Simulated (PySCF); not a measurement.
Continuum solvent and chemical shifts

Geometry (Å), atoms numbered from 1 in this order:
```xyz
14

B     1.6796   -0.4028   -0.4180
C     0.3377   -0.8058    0.1991
C     0.4085    0.7240    0.6898
Si   -1.4010    0.8294    0.1202
C    -0.9822   -0.8562   -0.6093
H     2.6959   -0.4927    0.2319
H     1.7163    0.0319   -1.5494
H     0.3571   -1.4676    1.0727
H     1.0683    1.3619    0.0532
H     0.7029    0.8750    1.7349
H    -2.3398    0.7797    1.2821
H    -1.7808    1.9721   -0.7677
H    -0.8161   -0.8730   -1.6966
H    -1.6458   -1.6911   -0.3458
```

GIAO PBE0/pcSseg-1 in PySCF 2.14.0 with density-fitted response routines on one PBE0-D3(BJ)/def2-SVP conformer, non-relativistic, equivalent nuclei averaged. Solvents enter as an IEF-PCM continuum (acetone with ε = 20.5, water with ε = 78.4) around the gas-phase geometry. Shifts are referred to BF3·OEt2, TMS computed in the same medium.

Gas phase, δ in ppm: B1 16.0, C2 34.4, C3/C5 -4.9, Si4 -35.3, H11 5.21, H12 4.93, H6/H7 3.76, H8 3.26, H9/H13 0.85, H10/H14 0.34. Dipole moment 1.48 D.

**Question.** How does each δ change in the continuum?

**Answer.** 
| atoms | environment | Δδ, acetone | Δδ, water |
| --- | --- | --- | --- |
| B1 | boron bonded to C, 2 H | -0.5 | -0.6 |
| C2 | sp3 CH bonded to B | +0.7 | +0.7 |
| C3/C5 | sp3 CH2 bonded to Si | +0.7 | +0.8 |
| Si4 | silicon bonded to 2 C, 2 H, in a 4-membered ring | +0.4 | +0.4 |
| H11 | hydrogen on a silicon bonded to 2 C, in a 4-membered ring | -0.05 | -0.05 |
| H12 | hydrogen on a silicon bonded to 2 C, in a 4-membered ring | -0.05 | -0.06 |
| H6/H7 | hydrogen on a boron bonded to C | -0.24 | -0.25 |
| H8 | hydrogen on an sp3 CH bonded to B | +0.09 | +0.10 |
| H9/H13 | hydrogen on an sp3 CH2 bonded to Si | +0.06 | +0.07 |
| H10/H14 | hydrogen on an sp3 CH2 bonded to Si | +0.15 | +0.16 |

Changes are relative to the gas phase. The dipole moment becomes 1.94 D in acetone, 1.97 D in water.

**Question.** Which of the listed nuclei move most (in ppm), and what does the model miss?

**Answer.** C2 (sp3 CH bonded to B, +0.7 ppm) and C3/C5 (sp3 CH2 bonded to Si, +0.8 ppm) in water. A continuum only polarises the solute; specific hydrogen bonds, the anisotropy of aromatic solvents and changes of geometry or conformer are outside it.

Run times: 3 timed runs behind this (PBE0/pcSseg-1 NMR shielding; inputs of 14 atoms) took 8.9 to 11 s of wall time each, on one thread of Arm Neoverse V2. The hosts were shared with other jobs.
